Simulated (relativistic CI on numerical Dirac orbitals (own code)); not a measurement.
Computed by Dirac-Coulomb-Breit CI, separate exchange-only KLI orbitals for each configuration, a model potential for QED, unscaled Slater integrals (own radial code, finite nucleus).

The strongest absorption lines from the ground level of an ion, among the configurations computed and to levels below about 21000 eV (vacuum wavelength in Å, gf): 0.7831 (0.021), 0.8222 (0.073), 0.8505 (4.4e-05), 1.0213 (0.032), 1.1676 (0.28), 2.6084 (0.00038), 3.0334 (1.3), 41.819 (0.031).

**Question.** Which ion is it?
A. Lv106+
B. Bh95+
C. Lv104+
D. Cf86+

**Answer.** C. Lv104+ has 12 electrons and the ground level 3s2 1S_0; the strongest line goes to 3s.3p 1P°_1. The pattern of lines fixes the number of electrons, and along that sequence the line energies rise steadily with the charge (about as its square where n changes within one kind of shell, about linearly where n is kept but much faster in heavy ions where fine structure, which grows about as Z⁴, sets the gap, and irregularly where shells cross), which fixes Z. Configurations outside the model, such as inner-shell arrays, can give stronger lines. At this charge energies of transitions that change n are usually good to better than 1 %, and those within a shell (Δn = 0) to a few per cent.

LS names give the leading component of a level, which can be under half, so a name can repeat, a term be missing and a line seem to break the LS rules.

The run behind this took 1.2 s on one thread (processor not recorded).
